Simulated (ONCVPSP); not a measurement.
## Pseudopotential generation for thorium: ONCV, LDA (Perdew-Zunger), scalar-relativistic.

ONCVPSP 4.0.1 was run on this input:

```
# ATOM AND REFERENCE CONFIGURATION
# atsym  z   nc   nv     iexc    psfile
  Th 90.00   15    2        3      upf
#
#   n    l    f
    1    0    2.00
    2    0    2.00
    2    1    6.00
    3    0    2.00
    3    1    6.00
    3    2   10.00
    4    0    2.00
    4    1    6.00
    4    2   10.00
    4    3   14.00
    5    0    2.00
    5    1    6.00
    5    2   10.00
    6    0    2.00
    6    1    6.00
    6    2    2.00
    7    0    1.75
#
# PSEUDOPOTENTIAL AND OPTIMIZATION
# lmax
    3
#
#   l,   rc,      ep,       ncon, nbas, qcut
    0    3.75    0.00    4    7    1.50
    1    2.80    0.02    4    8    3.30
    2    2.80    0.00    4    7    3.10
    3    2.85    0.11    3    7    4.30
#
# LOCAL POTENTIAL
# lloc, lpopt,  rc(5),   dvloc0
    1    5    2.80    0.00
#
# VANDERBILT-KLEINMAN-BYLANDER PROJECTORs
# l, nproj, debl
    0    2    2.20
    1    0    3.80
    2    1    3.80
    3    3    0.80
#
# MODEL CORE CHARGE
# icmod, fcfact, rcfact
    3    2.75    1.00
#
# LOG DERIVATIVE ANALYSIS
# epsh1, epsh2, depsh
   -2.00    5.00    0.02
#
# OUTPUT GRID
# rlmax, drl
    6.00    0.01
#
# TEST CONFIGURATIONS
# ncnf
    4
# nvcnf
#   n    l    f
    2
    6    2    2.00
    7    0    2.00
#
    2
    6    2    2.00
    7    0    1.00
#
    2
    6    2    2.00
    7    0    0.00
#
    2
    6    2    3.00
    7    0    1.00
#
```

Command:

```bash
oncvpsp.x < Th.dat > Th.out
```

Output (shortened: citation, most of the input echo, consistency checks and plot data are left out):

```
[... start of the log left out ...]

    Energy error per electron        Cutoff
         Ha          eV             Ha
         0.01000     0.27211        0.93
         0.00100     0.02721        4.39
         0.00010     0.00272        7.89
         0.00001     0.00027        9.36

Calculating optimized projector #   2

 for l=   0

    Fraction of norm inside rc  0.221806
    Optimizing pswf for qcut=   1.49 a_B^-1,  ecut=   1.12 Ha
    Residual kinetic energy error=  5.82D-01 Ha

    Energy error per electron        Cutoff
         Ha          eV             Ha
         0.01000     0.27211        8.15
         0.00100     0.02721       11.25
         0.00010     0.00272       13.35
         0.00001     0.00027       15.98

   Wellstate for l =  1  n =  7
     eigenvalue =   0.0200
     asymptotic potential =   0.5200
     half-point radius =  5.9552

Calculating optimized projector #   1

 for l=   1

    Fraction of norm inside rc  0.113372
    Optimizing pswf for qcut=   3.31 a_B^-1,  ecut=   5.46 Ha

optimize: ERROR ps0norm > uunorm, code will stop
```

The run stopped because the continuity conditions at rc already need more norm inside rc than the all-electron wave has, so norm conservation cannot be met.

The run took about 0.89 s on one core of a shared server CPU.
